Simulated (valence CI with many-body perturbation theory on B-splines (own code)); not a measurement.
# Ladder of approximations for Lv LXXVII

Calculated by configuration interaction combined with many-body perturbation theory (CI+MBPT): four valence electrons over a frozen Dirac-Fock core [Kr], a basis of 9 s, 9 p, 10 d, 8 f, 5 g, 3 h, 1 i functions for each j, with the one-electron correlation potential Σ1 (screened to all orders), the two-electron term Σ2, the three-electron term Σ3, Breit, model QED; selected single and double excitations, second order for the rest (own B-spline code, finite nucleus).

No measured spectrum was set against this ion. As an estimate, large intervals hold to a few tenths of a per cent, small ones and those within an open d or f shell to about a per cent. The list stops below the first excitations out of the core. Only levels of the ground parity were solved; by the run's estimate the other parity begins above the list, which can be wrong where configurations are misplaced. The start configuration was taken from a lighter ion of the sequence.

Each rung adds one term. CI alone is the Dirac-Coulomb CI over the frozen core; QED comes last and gives the full result, which names the levels. Energies are above (4d3/2^4) J=0 on the same rung, in cm⁻¹.

Levels are named by their leading jj configuration (3d3/2^4 stands for four electrons in 3d with j = 3/2), which in mixed levels can hold well under half, so a name can repeat and another be missing.

```json
{"Level": "(4d3/2^3 4d5/2) J=1", "CI alone": "1480420"}
{"Level": "(4d3/2^3 4d5/2) J=4", "CI alone": "1563920"}
{"Level": "(4d3/2^3 4d5/2) J=2", "CI alone": "1585180"}
{"Level": "(4d3/2^3 4d5/2) J=3", "CI alone": "1602990"}
```

Problem. What do these energies become with core correlation, Breit and QED?

Solution. (4d3/2^3 4d5/2) J=1 1468350 (-12064); (4d3/2^3 4d5/2) J=4 1541150 (-22767); (4d3/2^3 4d5/2) J=2 1567170 (-18011); (4d3/2^3 4d5/2) J=3 1583050 (-19937).

Problem. How does the ionisation energy move along the ladder, and which term matters most?

Solution. CI alone 6187.8, + Σ1 6191.1, + Σ2 6194.5, + Σ3 6194.4, + Breit 6186.7, + QED 6187.0 eV. The largest step is Breit, -7.7 eV.

The calculation behind this took 75 s of wall time on one thread of Arm Neoverse V1. The host was shared, so the time is rough.
